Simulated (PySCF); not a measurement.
Species: C7H9OP.
Geometry (PBE0-D3(BJ)/def2-SVP, Å), atoms numbered from 1 in this order:
```
atom  x, y, z in Å
C1     2.6837   -0.1568   -0.4180
O2     1.3853   -0.6584   -0.2696
C3     0.3625    0.1938   -0.0329
C4     0.5322    1.5711    0.0836
P5    -0.7263    2.7297    0.3891
C6    -2.0949    1.6814    0.4852
C7    -2.0464    0.2956    0.3363
C8    -0.8941   -0.4469    0.0890
C9    -0.9507   -1.9365   -0.0520
H10    2.7574    0.5477   -1.2649
H11    3.0356    0.3499    0.4977
H12    3.3309   -1.0204   -0.6168
H13    1.5385    1.9838   -0.0221
H14   -3.0685    2.1440    0.6767
H15   -2.9842   -0.2653    0.4176
H16   -0.5485   -2.2574   -1.0257
H17   -0.3296   -2.4297    0.7124
H18   -1.9816   -2.3031    0.0428
```

Level: PBE0/pcSseg-1 and CAM-B3LYP/def2-SVPD in PySCF, non-relativistic, on one gas-phase PBE0-D3(BJ)/def2-SVP geometry that isn't relaxed in the solvent. The solvent is an IEF-PCM continuum (Bondi radii, 1.10 Å for H, scaled by 1.2). Specific hydrogen bonds and non-electrostatic terms are outside this model.

Gas phase at PBE0/pcSseg-1: HOMO -6.49 eV, LUMO -1.26 eV, dipole 2.16 D.

Q: What does the continuum do to the energy, the frontier levels and the dipole at PBE0/pcSseg-1 in acetonitrile and water?

A: 
```csv
solvent,ε,E(solvent) − E(gas) (kcal/mol),polarisation term (kcal/mol),distortion of the solute (kcal/mol),HOMO (eV),LUMO (eV),dipole (D)
acetonitrile,35.69,-4.41,-5.12,0.71,-6.59,-1.42,2.81
water,78.36,-4.53,-5.29,0.76,-6.60,-1.43,2.82
```

Polarisation term: ½ Σ q·V over the induced surface charges. Distortion: the rise of the solute's own energy as its density leaves the gas-phase optimum. From acetonitrile to water the lowering changes by a factor 1.03, Onsager's factor (ε − 1)/(2ε + 1) by 1.02 and ε itself by 2.2.

Q: Which radius a makes the point-dipole formula ΔE = −[(ε − 1)/(2ε + 1)]·μ²/a³ give the value in water, with the gas-phase dipole?

A: μ = 0.850 au and |ΔE| = 0.00722 Eh give a = 1.94 Å; the farthest nucleus lies 3.80 Å from the centroid of the nuclei, so such a sphere wouldn't even hold the nuclei. The formula assumes a rigid point dipole at the centre of a sphere.

Q: Give the dipole vector in the frame of the coordinates (D, pointing from negative to positive charge), gas and water.

A: Gas (1.38, -1.62, -0.38), solvent (1.67, -2.22, -0.48). Its length changes by +31 % and its direction by 3°.

Q: Which IAO charges (PBE0/pcSseg-1) respond most in acetonitrile (means over atoms taken as equivalent)?

A: 
| atoms | environment | gas (e) | solvent (e) | change |
| --- | --- | --- | --- | --- |
| P5 | phosphorus bonded to 2 C | +0.372 | +0.331 | -0.041 |
| H13 | aromatic hydrogen | +0.157 | +0.173 | +0.016 |
| H15 | aromatic hydrogen | +0.146 | +0.160 | +0.014 |
| H14 | aromatic hydrogen | +0.160 | +0.171 | +0.011 |
| C7 | aromatic CH carbon | -0.134 | -0.143 | -0.009 |
| H10/H11/H12 | methyl hydrogen | +0.144 | +0.153 | +0.009 |

Q: How do the nuclear quadrupole coupling constants eQVzz/h respond in acetonitrile?

A: 
```csv
nucleus,Q (barn),gas (MHz),solvent (MHz),η gas,η solvent
17O at O2,-0.0256,-11.47,-11.29,0.59,0.58
```

Gas phase at CAM-B3LYP/def2-SVPD: HOMO -7.60 eV, LUMO -0.21 eV, dipole 1.94 D.

Q: What does the continuum do to the energy, the frontier levels and the dipole at CAM-B3LYP/def2-SVPD in acetonitrile?

A: 
| solvent | ε | E(solvent) − E(gas) (kcal/mol) | polarisation term (kcal/mol) | distortion of the solute (kcal/mol) | HOMO (eV) | LUMO (eV) | dipole (D) |
| --- | --- | --- | --- | --- | --- | --- | --- |
| acetonitrile | 35.69 | -4.02 | -4.75 | 0.73 | -7.66 | -0.32 | 2.54 |

Q: How does the static polarisability (CAM-B3LYP/def2-SVPD, frozen core, with the continuum's full static response) change?

A: 
```csv
medium,isotropic (au),principal values (au),⟨r²⟩ of the electrons (bohr²)
gas,113.1,"71.6, 126.4, 141.4",1450.0
acetonitrile,164.1,"104.9, 180.7, 206.8",1448.8
```

The isotropic value in acetonitrile is 1.45 times the gas-phase one; no cavity-field correction is applied. ⟨r²⟩ is taken about the centre of nuclear charge.

Time: 21 s wall; peak memory 1.2 GiB. Hardware: AMD EPYC 9R45, one thread, no GPU, on a shared host. This is the whole shielding run at PBE0/pcSseg-1 in water, SCF included.
